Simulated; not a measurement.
C8H10O2RuSi⁻, that is Ru(C5H4Me)(CO)2(SiH3) with one electron more. Charge -1, multiplicity 2. Geometry PBE0-D4/def2-SVP, that of the neutral singlet; atoms count from 1.

```xyz
22

Ru    0.258   -0.633   -0.093
C    -1.375    0.931    0.211
C    -2.625    1.089   -0.590
C    -1.223    0.188    1.412
C     0.111    0.377    1.904
C     0.784    1.256    1.011
C    -0.115    1.579   -0.046
H    -2.405    1.216   -1.659
H    -3.183    1.978   -0.253
H    -3.283    0.216   -0.477
H    -1.999   -0.412    1.886
H     0.526   -0.048    2.817
H     1.805    1.621    1.118
H     0.097    2.245   -0.882
C    -0.016   -1.068   -1.876
O    -0.206   -1.300   -2.985
C     0.351   -2.424    0.383
O     0.391   -3.525    0.711
Si    2.598   -0.807   -0.570
H     3.421   -0.857    0.689
H     3.090    0.388   -1.337
H     2.997   -2.009   -1.374
```

In the def2 sets Ru takes a core potential; there is no spin–orbit coupling. The highest occupied level of the charge -1 doublet lies above zero (up to 2.01 eV). By energy differences it is unbound by 0.57 eV (vertical, to the charge 0 singlet, at PBE0-D4/def2-TZVP) and held by the finite basis.

(1) Estimate the Mulliken populations from the PBE0/def2-TZVP orbitals of the program.

(2) Where does the spin sit?

(3) And the Mayer bond orders between bonded heavy atoms (over 0.3)?

Answers

(1) 
| atom | charge (e) | spin (α − β) | d electrons |
| --- | --- | --- | --- |
| Ru1 | 0.19 | 0.58 | 6.65 |
| C2 | 0.14 | 0.10 | – |
| C3 | -0.42 | -0.07 | – |
| C4 | -0.22 | -0.02 | – |
| C5 | -0.21 | 0.06 | – |
| C6 | -0.11 | -0.01 | – |
| C7 | -0.24 | 0.01 | – |
| H8 | 0.11 | 0.03 | – |
| H9 | 0.10 | 0.00 | – |
| H10 | 0.10 | 0.02 | – |
| H11 | 0.10 | 0.00 | – |
| H12 | 0.11 | 0.00 | – |
| H13 | 0.12 | 0.00 | – |
| H14 | 0.10 | 0.01 | – |
| C15 | -0.05 | 0.13 | – |
| O16 | -0.21 | 0.03 | – |
| C17 | -0.07 | 0.10 | – |
| O18 | -0.21 | 0.02 | – |
| Si19 | -0.07 | 0.01 | – |
| H20 | -0.09 | 0.00 | – |
| H21 | -0.09 | 0.00 | – |
| H22 | -0.07 | 0.00 | – |
Mulliken values and Mayer orders depend strongly on the basis.

(2) Summed by element: Ru 0.58, C 0.31, H 0.05, O 0.06, Si 0.01, of 1 unpaired in all. Largest on single atoms: Ru1 0.58, C15 0.13, C17 0.10.

(3) Ru1–C4 0.34 (2.27 Å); Ru1–C7 0.31 (2.24 Å); Ru1–C15 1.35 (1.86 Å); Ru1–C17 1.30 (1.86 Å); Ru1–Si19 0.96 (2.39 Å); C2–C3 0.90 (1.49 Å); C2–C4 1.22 (1.42 Å); C2–C7 1.28 (1.44 Å); C4–C5 1.26 (1.44 Å); C5–C6 1.34 (1.42 Å); C6–C7 1.25 (1.43 Å); C15–O16 2.08 (1.15 Å); C17–O18 2.08 (1.15 Å).
